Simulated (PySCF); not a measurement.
A species of formula C2H8B2 has this rotational fingerprint, computed with PySCF 2.14.0, PBE0-D3(BJ)/def2-SVP geometry optimisation, gas phase:

```
Rotational constants : A = 7482, B = 7115, C = 3944 MHz
Dipole components    : |μa| = 0.77 D, |μb| = 0.13 D, |μc| = 0.20 D
Inertial defect      : -10.46 u·Å²
κ                    : 0.79
```

Question: Which structure is it? (One computed conformer of each.)
A. `[BH2:1][CH2:2][BH:3][CH3:4]` with H–B1–C2–B3 89° and -88°, B1–C2–B3–C4 -92°
B. `BB(C)C`

Answer: B. It is BB(C)C, an asymmetric top. The candidates at the same level (rigid rotor, commonest isotopes):

| SMILES | A (MHz) | B (MHz) | C (MHz) | μa (D) | μb (D) | μc (D) | Δ (u·Å²) | point group | rotor |
| --- | --- | --- | --- | --- | --- | --- | --- | --- | --- |
| BB(C)C | 7482 | 7115 | 3944 | 0.77 | 0.13 | 0.20 | -10.46 | near Cs | asymmetric top |
| BCBC | 15954 | 4319 | 4012 | 0.64 | 0.34 | 0.60 | -22.73 | C1 | near-prolate asymmetric top |

`BCBC` has A 113 % too high. No structure here is proved a minimum.

Of two timed runs behind this (PBE0-D3(BJ)/def2-SVP geometry optimisation; inputs of 12 atoms), the shorter needed 10 s of wall time and the longer 12 s, on one thread of Arm Neoverse V2 (where recorded). Some hosts were shared with other jobs.
